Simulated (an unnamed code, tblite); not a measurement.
Forces on `Cc1cc(-c2sc(-c3sc(N(C)C)cc3C)cc2C)sc1C#N` at its r2SCAN-D4/def2-SVP geometry. Charge 0, multiplicity 1.

The xTB rows come from tblite. Single mean-field runs in def2-TZVP are fitted with def2-universal-jkfit.

GFN2-xTB (tblite), largest force 2.38 eV/Å:

```xyz
41
positions Å, forces eV/Å
C     2.142    3.670   -5.200    0.141   -0.058   -0.230
C     1.396    3.740   -3.905   -0.252    0.144    0.409
C     1.123    2.633   -3.073   -0.102    0.018    0.164
C     0.413    2.937   -1.910    0.190   -0.207   -0.220
C     0.002    2.028   -0.877   -0.134    0.308    0.141
S     0.445    0.339   -1.029   -0.090   -0.026    0.119
C    -0.341   -0.087    0.472   -0.169    0.197    0.233
C    -0.351   -1.421    0.993    0.184   -0.100   -0.295
S    -1.093   -1.687    2.570    0.073   -0.211   -0.131
C    -0.747   -3.398    2.514    0.342   -0.079   -0.391
N    -1.143   -4.222    3.530    0.065    0.024   -0.149
C    -0.669   -5.590    3.506    0.048   -0.193    0.074
C    -1.571   -3.649    4.787   -0.077    0.035    0.124
C    -0.072   -3.726    1.342   -0.195    0.239    0.236
C     0.146   -2.621    0.480   -0.172    0.201    0.281
C     0.848   -2.755   -0.838    0.127   -0.027   -0.247
C    -0.908    1.054    1.040    0.095   -0.133   -0.116
C    -0.724    2.244    0.301    0.181   -0.294   -0.238
C    -1.261    3.569    0.748   -0.098    0.233    0.085
S     0.077    4.651   -1.844    0.033   -0.159   -0.037
C     0.885    4.923   -3.367    0.237    0.073   -0.439
C     0.965    6.217   -3.916    0.104    1.389   -0.611
N     1.037    7.289   -4.377   -0.144   -2.188    0.933
H     3.169    3.302   -5.041   -0.368    0.119    0.021
H     1.651    2.973   -5.898    0.115    0.224    0.293
H     2.202    4.656   -5.683   -0.067   -0.293    0.230
H     1.438    1.615   -3.314   -0.167    0.509    0.140
H     0.428   -5.664    3.648   -0.370    0.066   -0.017
H    -0.922   -6.064    2.544    0.048    0.223    0.304
H    -1.167   -6.157    4.303    0.159    0.187   -0.215
H    -2.025   -4.432    5.408    0.167    0.193   -0.191
H    -0.739   -3.183    5.354   -0.242   -0.176   -0.237
H    -2.337   -2.876    4.609    0.293   -0.229   -0.039
H     0.265   -4.736    1.103   -0.173    0.538    0.090
H     1.781   -2.166   -0.864   -0.376   -0.168    0.105
H     1.106   -3.805   -1.032   -0.121    0.345    0.139
H     0.222   -2.398   -1.672    0.160   -0.086    0.382
H    -1.457    1.026    1.984    0.290   -0.026   -0.466
H    -0.453    4.303    0.912   -0.218   -0.332   -0.106
H    -1.815    3.462    1.691    0.208   -0.046   -0.323
H    -1.944    4.006    0.001    0.274   -0.233    0.196
```

PBE-D4/def2-TZVP (unnamed code), largest force 0.19 eV/Å:

```
C 0.031 -0.005 -0.052
C -0.063 0.005 0.121
C -0.024 0.071 -0.001
C 0.009 -0.009 0.027
C 0.016 -0.009 0.004
S -0.099 0.128 0.106
C -0.004 -0.014 0.022
C -0.014 -0.021 0.013
S 0.092 -0.050 -0.131
C 0.057 0.093 -0.101
N -0.050 -0.049 -0.077
C 0.040 -0.131 0.017
C -0.031 0.051 0.122
C -0.015 0.040 0.000
C -0.070 0.040 0.118
C 0.020 -0.009 -0.036
C 0.033 0.013 -0.058
C 0.042 -0.130 -0.047
C -0.016 0.033 0.015
S 0.073 -0.085 -0.128
C 0.002 -0.005 0.004
C -0.007 -0.157 0.062
N 0.002 0.036 -0.018
H -0.044 0.019 -0.010
H 0.021 0.034 0.026
H -0.003 -0.050 0.023
H -0.025 0.086 0.013
H -0.052 0.003 0.004
H 0.014 0.038 0.042
H 0.026 0.033 -0.025
H 0.023 0.024 -0.027
H -0.032 -0.028 -0.021
H 0.036 -0.025 -0.004
H -0.023 0.075 0.025
H -0.039 -0.035 0.000
H -0.009 0.048 0.010
H 0.027 -0.022 0.038
H 0.038 0.009 -0.070
H -0.037 -0.030 -0.002
H 0.026 0.002 -0.040
H 0.026 -0.018 0.036
```

PBE0-D4/def2-TZVP (unnamed code), largest force 1.66 eV/Å:

```
C 0.057 -0.024 -0.090
C -0.253 0.383 0.343
C -0.209 0.161 0.296
C 0.186 0.271 -0.367
C -0.155 -0.261 0.393
S -0.428 0.441 0.558
C -0.034 0.478 -0.097
C 0.040 -0.497 0.101
S 0.359 -0.449 -0.527
C 0.138 0.088 -0.221
N 0.068 0.018 -0.137
C 0.033 -0.027 -0.001
C 0.014 0.050 0.034
C -0.181 0.149 0.281
C -0.252 0.428 0.336
C 0.047 -0.013 -0.086
C 0.189 -0.286 -0.224
C 0.282 -0.246 -0.427
C -0.036 0.086 0.032
S 0.375 -0.488 -0.540
C 0.032 -0.570 0.128
C 0.106 1.261 -0.579
N -0.105 -1.517 0.656
H -0.278 0.104 -0.024
H 0.114 0.189 0.196
H -0.025 -0.264 0.144
H -0.099 0.331 0.069
H -0.310 0.036 -0.026
H 0.061 0.157 0.262
H 0.134 0.171 -0.205
H 0.128 0.196 -0.182
H -0.220 -0.146 -0.163
H 0.208 -0.211 0.032
H -0.108 0.315 0.088
H -0.250 -0.168 0.032
H -0.072 0.281 0.064
H 0.150 -0.105 0.241
H 0.171 0.017 -0.297
H -0.204 -0.214 -0.036
H 0.153 0.015 -0.253
H 0.177 -0.139 0.197
```

Wall time of the runs with 41 atoms in the input: PBE0-D4/def2-TZVP single point in the unnamed code, 10 s on one NVIDIA H100 GPU, with 2 threads; PBE-D4/def2-TZVP single point in the unnamed code, 16 s on one NVIDIA H100 GPU, with 2 threads. They ran on 2 threads of AMD EPYC 7R13, plus one NVIDIA H100 GPU. The hosts and some GPUs were shared, so the times are rough. The unnamed code was a development build.
